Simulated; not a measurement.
Ga III, 29 electrons, occupied as [Ar] 3d10 4s1 (the NIST ground configuration).

Method: Dirac Kohn-Sham, BLYP, spin-unpolarised, spherical densities, point nucleus; computed with a radial shooting solver on a logarithmic mesh with Libxc functionals.

Energy parts (hartree):
total: -1943.41883
kinetic: 1982.14493
electron-nucleus: -4667.40125
Hartree: 817.29769
exchange-correlation: -75.46021

Orbitals (lengths in bohr, moments of r in powers of bohr; r(max) is where P^2 peaks; r(90%) holds 90 % of the orbital's charge):
| orbital | occ. | eigenvalue (hartree) | r(90%) | <1/r> | r(max) |
|---|---|---|---|---|---|
| 1s1/2 | 2 | -376.6969 | 0.0868 | 31.30 | 0.03178 |
| 2s1/2 | 2 | -47.12445 | 0.337 | 6.884 | 0.1825 |
| 2p1/2 | 2 | -41.81216 | 0.308 | 6.845 | 0.1444 |
| 2p3/2 | 4 | -40.79483 | 0.313 | 6.670 | 0.1473 |
| 3s1/2 | 2 | -6.17985 | 0.977 | 2.192 | 0.5645 |
| 3p1/2 | 2 | -4.46353 | 1.04 | 2.062 | 0.5611 |
| 3p3/2 | 4 | -4.32998 | 1.05 | 2.020 | 0.5694 |
| 3d3/2 | 4 | -1.45464 | 1.37 | 1.667 | 0.5307 |
| 3d5/2 | 6 | -1.43749 | 1.38 | 1.655 | 0.5336 |
| 4s1/2 | 1 | -0.96496 | 3.08 | 0.6289 | 1.778 |
| 4p1/2 | 0 | -0.66489 | 3.74 | 0.5159 | 2.107 |
| 4p3/2 | 0 | -0.65609 | 3.78 | 0.5090 | 2.136 |

The highest occupied level is 4s1/2 at -26.258 eV. For comparison, the ionisation energy in NIST's Atomic Spectra Database is 30.726 eV (measured). In exact Kohn-Sham theory the highest level is minus the ionisation energy, but local and semilocal functionals leave it too shallow, through self-interaction and a potential that decays too fast; potentials with the right tail come closer.

Beside tabulated values, note that spin-unpolarised runs miss the spin-polarisation part of the exchange energy of open shells.

The calculation behind this took 0.1 s of wall time on one thread (processor not recorded).
